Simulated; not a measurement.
Values are calculated unless marked as measured or tabulated.
All-electron atom: U3+ in [Rn] 5f3. Level of theory: Dirac Kohn-Sham, PBE, spin-unpolarised, spherical densities, point nucleus; open shells are shared between the two j in proportion to 2j + 1 (a radial shooting solver on a logarithmic mesh with Libxc functionals).

Unscreened Slater integrals over Kohn-Sham orbitals (cm^-1). Large and small components are both included.

integral          value
F0(5f7/2,5f7/2)  139630
F2(5f7/2,5f7/2)   68669
F4(5f7/2,5f7/2)   44394
F6(5f7/2,5f7/2)   32409
F0(5f7/2,5f5/2)  141290
F2(5f7/2,5f5/2)   69512
F4(5f7/2,5f5/2)   44958
G2(5f7/2,5f5/2)   69443
G4(5f7/2,5f5/2)   44922
G6(5f7/2,5f5/2)   32804
F0(5f7/2,6p3/2)  117680
F2(5f7/2,6p3/2)   54315
G2(5f7/2,6p3/2)   38681
G4(5f7/2,6p3/2)   28189
F0(5f7/2,6p1/2)  127650
G4(5f7/2,6p1/2)   34899
F0(5f5/2,5f5/2)  143010
F2(5f5/2,5f5/2)   70428
F4(5f5/2,5f5/2)   45580
F0(5f5/2,6p3/2)  118550
F2(5f5/2,6p3/2)   54077
G2(5f5/2,6p3/2)   37633
G4(5f5/2,6p3/2)   27558
F0(5f5/2,6p1/2)  128790
G2(5f5/2,6p1/2)   48080
F0(6p3/2,6p3/2)  106970
F2(6p3/2,6p3/2)   58795
F0(6p3/2,6p1/2)  113070
G2(6p3/2,6p1/2)   58746
F0(6p1/2,6p1/2)  120930

The calculation behind this needed 0.29 s on one thread (processor not recorded).
